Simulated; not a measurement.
Q: Po, 84 electrons, occupied as [Xe] 4f14 5d9.5 6s2 6p4.5 (fractional occupations, a model configuration). Calculated with a radial shooting solver on a logarithmic mesh with Libxc functionals: Dirac Kohn-Sham, PBE, spin-unpolarised, spherical densities, point nucleus; open shells are shared between the two j in proportion to 2j + 1. Some entries of the table are withheld. Estimate them.

| orbital | occ. | eigenvalue (eV) | r(max) (bohr) |
|---|---|---|---|
| 1s1/2 | 2 | -93117.48 | 0.009468 |
| 2s1/2 | 2 | -16792.50 | 0.05545 |
| 2p1/2 | 2 | -16138.51 | 0.04041 |
| 2p3/2 | 4 | -13681.48 | 0.04836 |
| 3s1/2 | 2 | -4077.180 | 0.1561 |
| 3p1/2 | 2 | -3782.018 | 0.1452 |
| 3p3/2 | 4 | -3229.959 | 0.1612 |
| 3d3/2 | 4 | -2749.295 | 0.1250 |
| 3d5/2 | 6 | -2632.761 | 0.1293 |
| 4s1/2 | 2 | -950.4616 | (1) |
| 4p1/2 | 2 | -821.6303 | 0.3472 |
| 4p3/2 | 4 | -684.6679 | 0.3793 |
| 4d3/2 | 4 | (2) | 0.3696 |
| 4d5/2 | 6 | (3) | 0.3793 |
| 4f5/2 | 6 | (4) | 0.3325 |
| 5s1/2 | 2 | -174.0975 | 0.7537 |
| 4f7/2 | 8 | (5) | 0.3369 |
| 5p1/2 | 2 | -128.7142 | 0.7865 |
| 5p3/2 | 4 | -101.4336 | 0.8613 |
| 5d3/2 | 3.8 | -37.3616 | (6) |
| 5d5/2 | 5.7 | -33.8512 | (7) |
| 6s1/2 | 2 | -17.7591 | (8) |
| 6p1/2 | 1.5 | -8.0395 | (9) |
| 6p3/2 | 3 | -5.4304 | (10) |

A: 
(1) 4s1/2 r(max) (bohr): 0.3500
(2) 4d3/2 eigenvalue (eV): -475.9014
(3) 4d5/2 eigenvalue (eV): -450.3531
(4) 4f5/2 eigenvalue (eV): -178.8565
(5) 4f7/2 eigenvalue (eV): -172.8773
(6) 5d3/2 r(max) (bohr): 0.9784
(7) 5d5/2 r(max) (bohr): 1.007
(8) 6s1/2 r(max) (bohr): 1.772
(9) 6p1/2 r(max) (bohr): 2.061
(10) 6p3/2 r(max) (bohr): 2.344

Time and hardware: the calculation behind this took 0.23 s (wall time) on one thread (processor not recorded).
